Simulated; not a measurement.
Correlation energies from several functionals, in hartree. Species: Mg+ [Ne] 3s1; Se11+ [Ar] 3d5. Calculated with a radial shooting solver on a logarithmic mesh with Libxc functionals: non-relativistic Kohn-Sham, exchange-only PBE, spin-polarised, spherical densities, point nucleus. Every spin shell is full or empty, so the densities are truly spherical. Functionals are evaluated on that one density, not self-consistently.

| functional | Mg+ | Se11+ |
|---|---|---|
| PW92 | -0.84124 | -2.2877 |
| PZ | -0.83809 | -2.2754 |
| Chachiyo | -0.82548 | -2.2483 |
| PBE | -0.38128 | -1.1146 |
| PBEsol | -0.45082 | -1.2858 |
| LYP | -0.42809 | -1.1311 |
| PW91 | -0.42007 | -1.2360 |
| AM05 | -0.75781 | -2.1083 |
| OP (B88) | -0.41740 | -1.1135 |
| revTPSS | -0.39318 | -1.1336 |
| r2SCAN | -0.38224 | -1.1112 |
| B95 | -0.44124 | -1.4163 |
| Tao-Mo | -0.34348 | -1.0592 |

Time and hardware: of two timed runs behind this, the shorter took 0.1 s of wall time and the longer 0.12 s, on one thread (processor not recorded).
